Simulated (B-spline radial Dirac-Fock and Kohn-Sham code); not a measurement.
## Relativistic shifts of the levels of Po³²⁺

System: Po³²⁺, configuration [Kr] 4d10 4f6.

Both columns are ΔSCF binding energies of the configuration average from a B-spline atomic structure program: non-relativistic Hartree-Fock with a point nucleus, and Dirac-Fock with a finite nucleus and the Coulomb interaction alone, averaged over the two j levels with weights 2j+1.

| shell | Hartree-Fock (eV) | Dirac-Fock (eV) | shift (eV) | shift (%) |
| --- | --- | --- | --- | --- |
| 1s | 84762.6 | 94799.5 | +10036.99 | +11.84 |
| 2s | 15442.9 | 18170.0 | +2727.17 | +17.66 |
| 2p | 14903.7 | 15836.5 | +932.74 | +6.26 |
| 3s | 4625.0 | 5326.5 | +701.47 | +15.17 |
| 3p | 4369.1 | 4641.0 | +271.94 | +6.22 |
| 3d | 3898.2 | 3882.3 | -15.84 | -0.41 |
| 4s | 1849.0 | 2057.3 | +208.21 | +11.26 |
| 4p | 1732.1 | 1815.2 | +83.06 | +4.80 |
| 4d | 1517.7 | 1519.5 | +1.86 | +0.12 |
| 4f | 1248.5 | 1232.0 | -16.54 | -1.32 |

Relativity binds 1s, 2s, 2p, 3s, 3p, 4s, 4p, 4d more strongly, among those listed most of all 2s in relative terms, and 3d, 4f more weakly, because the contracted s and p shells screen the nucleus better.

Values without a named source are computed, but for edge energies of neutral atoms, which are taken from tables.
